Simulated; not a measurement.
Ac XLVII, configuration [Kr] 4d7. All-electron calculation, Dirac Kohn-Sham, PBE, spin-unpolarised, spherical densities, point nucleus; open shells fill j = l - 1/2 first. Program: a radial shooting solver on a logarithmic mesh with Libxc functionals.

Spin-orbit splittings of the eigenvalues, e(l+1/2) - e(l-1/2), with zeta = 2 splitting/(2l+1) and mean radii in bohr:

shell  occ.  splitting (eV)  zeta (eV)  <r> j=l-1/2  <r> j=l+1/2
2p        6            3252       2168      0.04832      0.05813
3p        6           757.6      505.1       0.1443       0.1613
3d       10           156.8      62.71       0.1393       0.1443
4p        6           237.7      158.5       0.3098       0.3361
4d        7           48.59      19.44       0.3243       0.3315
5p        0           98.76      65.84       0.5500       0.5848

The run behind this took 0.14 s of wall time on one thread (processor not recorded).
